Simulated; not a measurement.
Species: Mo III. Configuration: [Kr] 4d4 (the NIST ground configuration). Calculated with a radial shooting solver on a logarithmic mesh with Libxc functionals: scalar-relativistic Kohn-Sham, PBE, spin-unpolarised, spherical densities, finite nucleus; Fermi nuclear charge, rms radius 4.4091 fm.

Unscreened Slater integrals over Kohn-Sham orbitals (eV).

integral     value
F0(4d,4d)   14.315
F2(4d,4d)   7.1278
F4(4d,4d)   4.6325
F0(4d,4p)   16.473
F2(4d,4p)   7.9182
G1(4d,4p)   9.7703
G3(4d,4p)   5.9363
F0(4d,4s)   17.019
G2(4d,4s)   6.9150
F0(4d,3d)   19.528
F2(4d,3d)   3.3234
F4(4d,3d)   1.4045
G0(4d,3d)   1.0533
G2(4d,3d)   1.1780
G4(4d,3d)  0.88461
F0(4p,4p)   19.967
F2(4p,4p)   10.496
F0(4p,4s)   20.971
G1(4p,4s)   14.205
F0(4p,3d)   25.905
F2(4p,3d)   5.9264
G1(4p,3d)   1.8936
G3(4p,3d)   1.8261
F0(4s,4s)   22.163
F0(4s,3d)   28.261
G2(4s,3d)   2.3065
F0(3d,3d)   59.706
F2(3d,3d)   29.400
F4(3d,3d)   18.677

Derived for the open shells (J is the average intra-shell exchange parameter used in DFT+U). 4d: Racah B = F2/49 - 5 F4/441 = 0.09294 eV, C = 35 F4/441 = 0.3677 eV, C/B = 3.96, F4/F2 = 0.650, J = (F2 + F4)/14 = 0.8400 eV.

Run time: the run behind this took 0.11 s of wall time on one thread (processor not recorded).
